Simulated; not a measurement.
Pd+, configuration [Kr] 4d9. Calculated with a radial shooting solver on a logarithmic mesh with Libxc functionals: Dirac Kohn-Sham, PBE, spin-unpolarised, spherical densities, point nucleus; open shells fill j = l - 1/2 first.

Normalised radial functions P(r) = r R(r) (large component), r in bohr:

r           4p3/2    4d3/2    4d5/2
0.001274   0.0008   0.0000   0.0000
0.001713   0.0014   0.0000   0.0000
0.002304   0.0025   0.0000   0.0000
0.003097   0.0044   0.0000   0.0000
0.004164   0.0076   0.0001   0.0001
0.005599   0.0132   0.0002   0.0001
0.007527   0.0226   0.0004   0.0003
0.01012    0.0382   0.0009   0.0007
0.01361    0.0631   0.0020   0.0017
0.01829    0.1014   0.0043   0.0038
0.02459    0.1567   0.0093   0.0084
0.03307    0.2294   0.0195   0.0181
0.04446    0.3111   0.0395   0.0371
0.05977    0.3771   0.0761   0.0725
0.08036    0.3807   0.1376   0.1323
0.108      0.2634   0.2280   0.2210
0.1453    -0.0039   0.3363   0.3285
0.1953    -0.3542   0.4231   0.4167
0.2626    -0.5889   0.4187   0.4168
0.353     -0.4689   0.2521   0.2575
0.4746     0.0621  -0.0857  -0.0729
0.6381     0.7290  -0.4955  -0.4791
0.8579     1.1003  -0.8036  -0.7899
1.153      0.9801  -0.8767  -0.8708
1.551      0.5857  -0.7364  -0.7390
2.085      0.2383  -0.5025  -0.5103
2.803      0.0627  -0.2793  -0.2880
3.769      0.0096  -0.1217  -0.1280
5.067      0.0007  -0.0380  -0.0409
6.813      0.0000  -0.0074  -0.0082
9.159      0.0000  -0.0008  -0.0009
12.31      0.0000  0.0000  0.0000

4p3/2: eigenvalue -61.024 eV, 2 radial nodes at r = 0.145, 0.462 bohr, <r> = 1.05 bohr, 90 % of the charge inside 1.56 bohr. 4d3/2: eigenvalue -14.885 eV, 1 radial node at r = 0.445 bohr, <r> = 1.45 bohr, 90 % of the charge inside 2.34 bohr. 4d5/2: eigenvalue -14.406 eV, 1 radial node at r = 0.449 bohr, <r> = 1.47 bohr, 90 % of the charge inside 2.38 bohr.

Timing: the calculation behind this took 0.11 s of wall time on one thread (processor not recorded).
